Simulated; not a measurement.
Values are calculated unless marked as measured or tabulated.
Coulomb parameter of the 6d shell of the dubnium ion Db3+ in the model configuration [Rn] 5f14 6d1 7s1, as a second difference U = [E(n + 0.25) + E(n - 0.25) - 2 E(n)] / (0.25)^2 with all orbitals relaxed. "Bare": the charge of the atom changes with n. "Screened": the 7s shell takes up the change at fixed total charge, which measures U(6d,6d) + U(7s,7s) - 2 U(6d,7s). Level of theory: scalar-relativistic Kohn-Sham, PBEsol, spin-unpolarised, spherical densities, finite nucleus; Fermi nuclear charge, rms radius 5.96 fm (estimated from 0.836 A^(1/3) + 0.57 fm) (a radial shooting solver on a logarithmic mesh with Libxc functionals).

case                      configuration  E - E(n) (eV)
start                 [Rn] 5f14 6d1 7s1          0.000
bare +0.25         [Rn] 5f14 6d1.25 7s1         -6.862
bare -0.25         [Rn] 5f14 6d0.75 7s1          7.519
screened +0.25  [Rn] 5f14 6d1.25 7s0.75          0.178
screened -0.25  [Rn] 5f14 6d0.75 7s1.25         -0.156

U(bare) = 10.515 eV, U(screened by 7s) = 0.358 eV, against the Slater integral F0(6d,6d) = 12.133 eV with frozen orbitals.

Cost: 5 timed runs behind this needed 0.21 s of wall time each, on one thread (processor not recorded).
